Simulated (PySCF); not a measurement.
Species: C₅H₇F₃O.
SMILES: `CC[C@@H](O)C(F)=C(F)F`

Torsions of this conformer, `[CH3:1][CH2:2][C@@H:3]([OH:4])[C:5]([F:6])=[C:7]([F:8])[F:9]`: C1–C2–C3–O4 177°, C2–C3–C5–F6 92°, H–O4–C3–C2 58°.

The closed-shell ground state was solved at several levels (PySCF, density fitting, gas phase, non-relativistic). The structure is a single PBE0-D3(BJ)/def2-SVP conformer in the gas phase; no vibrational or solvent corrections.

```
           level  basis functions  HOMO (eV)  LUMO (eV)  gap (eV)  dipole (D)
     B3LYP/pcJ-1              313      -7.08       0.16      7.24        1.89
 B3LYP/def2-SVPD              248      -7.23      -0.02      7.21        1.96
wB97X-D/pcSseg-1              188      -9.21       2.24     11.45        1.96
```

(1) What might PBE0/pcSseg-1 (188 basis functions) give for the same quantities?

(2) Over all these levels, which gives the widest orbital gap and which the narrowest?

(3) How far do the dipole and the HOMO energy spread over the levels?

Results:

(1) HOMO -7.29 eV, LUMO 0.44 eV, gap 7.73 eV, dipole 1.91 D.

(2) wB97X-D/pcSseg-1 (range-separated hybrid) has the widest, 11.45 eV, and B3LYP/def2-SVPD (global hybrid, 20 % exact exchange) the narrowest, 7.21 eV. Functional and basis both differ between the two, so the spread mixes both effects.

(3) The dipole runs from 1.89 to 1.96 D (mean 1.93 D) and the HOMO from -9.21 to -7.08 eV.

Wall times with 16 atoms in the input: PBE0/pcSseg-1 NMR shielding, 25 s; wB97X-D/pcSseg-1 NMR shielding, 32 s; B3LYP/pcJ-1 indirect spin-spin coupling, 1.8 min; TDDFT B3LYP/def2-SVPD, 3.1 min. They ran on one thread of Arm Neoverse V2. This isn't a like-for-like benchmark. The hosts were shared, so the times are rough.
